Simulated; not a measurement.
An input meant for HgCl2 (charge 0, triplet; atoms displaced at random, 0.15 Å in each coordinate).

```yaml
crystal:
  periodic: [false, false, false]
  atoms:
    - {symbol: Hg, position_ang: [-0.156796, 0.072211, -0.137983]}
    - {symbol: Cl, position_ang: [-0.179191, 0.011757, 1.476265]}
    - {symbol: Cl, position_ang: [0.094054, -0.131071, -1.390922]}
basis:
  gaussian: {orbitals: def2-mTZVP}
magnetization: {spin_polarized: true, initial_magnetization: 2}
hamiltonian: {xc: {name: B97M-V}}
accuracy: high
scf: {omitted_lower_state_checks: [starts]}
output: {forces: true}
```

```sh
$ dft run in.yaml --threads 2 --pin off --events-out ev --progress --plain --max-ram 4352MiB
```

Shortened log:

```
Functional definition: B97M-V
1445 factors; integrals over basis functions are off by at most 3.6e-9 eV
mean field evaluation 1: about -29142.6950 eV, gradient 3.2e1 eV
mean field evaluation 2: about -29138.9566 eV, gradient 4.6e1 eV
mean field evaluation 4: about -29146.2842 eV, gradient 2.4e0 eV
mean field evaluation 8: about -29146.3040 eV, gradient 1.5e-1 eV
mean field evaluation 16: about -29146.3041 eV, gradient 1.1e-4 eV
mean field -29146.30413712 eV, -1071.1069209647 hartree, gradient 3.2e-8 eV, S^2 2.002318; 0 other end points of the search recorded, 0 dependent functions left out
reference -29146.30414245 eV, -1071.1069211604 hartree; 28, 26 occupied and 52, 54 virtual orbitals, 1445 factors
Total energy: -29146.30414245 eV, -1071.1069211604 hartree
Atom 0 at    -0.156796     0.072211    -0.137983 Å, force   -43.272878    38.599896   148.614171 eV/Å
Atom 1 at    -0.179191     0.011757     1.476265 Å, force    -0.372808    -3.048324    65.901750 eV/Å
Atom 2 at     0.094054    -0.131071    -1.390922 Å, force    43.645687   -35.551573  -214.515920 eV/Å
Dipole moment:     0.154791    -0.166443     0.010608 e Å
Checks for a lower state left out: starts
```

Task: What is wrong with this run?

Result: The geometry is squeezed to about two thirds of its size. The calculation finished and met its thresholds. The result belongs to that input, not to the species as meant.

Run time: the run behind this (3 atoms in its input) took 37 s (wall time) on 2 threads of Intel Xeon Platinum 8488C. The host was shared, and the program was a development build.
